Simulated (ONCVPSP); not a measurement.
# Building the ONCV potential for zirconium (LDA (Perdew-Zunger), scalar-relativistic).

The input file (ONCVPSP 4.0.1):

```
# ATOM AND REFERENCE CONFIGURATION
# atsym  z   nc   nv     iexc    psfile
  Zr 40.00    8    2        3      upf
#
#   n    l    f
    1    0    2.00
    2    0    2.00
    2    1    6.00
    3    0    2.00
    3    1    6.00
    3    2   10.00
    4    0    2.00
    4    1    6.00
    4    2    2.50
    5    0    1.50
#
# PSEUDOPOTENTIAL AND OPTIMIZATION
# lmax
    2
#
#   l,   rc,      ep,       ncon, nbas, qcut
    0    2.35    0.00    4    8    2.60
    1    2.30    0.02    5    8    4.30
    2    1.95    0.00    3    7    5.00
#
# LOCAL POTENTIAL
# lloc, lpopt,  rc(5),   dvloc0
    4    5    1.20    3.00
#
# VANDERBILT-KLEINMAN-BYLANDER PROJECTORs
# l, nproj, debl
    0    2    2.90
    1    2    3.00
    2    3    3.80
#
# MODEL CORE CHARGE
# icmod, fcfact, rcfact
    0    0.00    0.00
#
# LOG DERIVATIVE ANALYSIS
# epsh1, epsh2, depsh
   -2.00    5.00    0.02
#
# OUTPUT GRID
# rlmax, drl
    6.00    0.01
#
# TEST CONFIGURATIONS
# ncnf
    4
# nvcnf
#   n    l    f
    2
    4    2    2.00
    5    0    2.00
#
    2
    4    2    2.00
    5    0    1.00
#
    2
    4    2    2.00
    5    0    0.00
#
    3
    4    2    2.00
    5    0    0.00
    5    1    2.00
#
```

Command:

```bash
oncvpsp.x < Zr.dat > Zr.out
```

Resulting log (shortened: citation, most of the input echo, consistency checks and plot data are left out):

```
ONCVPSP  (Optimized Norm-Conservinng Vanderbilt PSeudopotential)
scalar-relativistic version 4.0.1

#   n    l    f        energy (Ha)
    1    0    2.00    -6.5406517E+02
    2    0    2.00    -9.0608937E+01
    2    1    6.00    -8.0861630E+01
    3    0    2.00    -1.4789834E+01
    3    1    6.00    -1.1614758E+01
    3    2   10.00    -6.3852964E+00
    4    0    2.00    -1.9627898E+00
    4    1    6.00    -1.1562575E+00
    4    2    2.50    -1.1227865E-01
    5    0    1.50    -1.5777221E-01

Reference configufation results
  iterations    23
  all-electron total energy (Ha)   -3.59457720D+03

Begin loop to  construct optimized pseudo wave functions
and semi-local pseudopoentials for all angular momenta

   Wellstate for l =  0  n =  7
     eigenvalue =   2.7422
     asymptotic potential =   3.2422
     half-point radius =  3.9958

Calculating optimized projector #   1

 for l=   0

    Fraction of norm inside rc  0.122225
    Optimizing pswf for qcut=   2.61 a_B^-1,  ecut=   3.40 Ha

optimize: ERROR ps0norm > uunorm, code will stop
```

The run stopped because the continuity conditions at rc already need more norm inside rc than the all-electron wave has, so norm conservation cannot be met.

The run took about 0.31 s on one core of a shared server CPU.
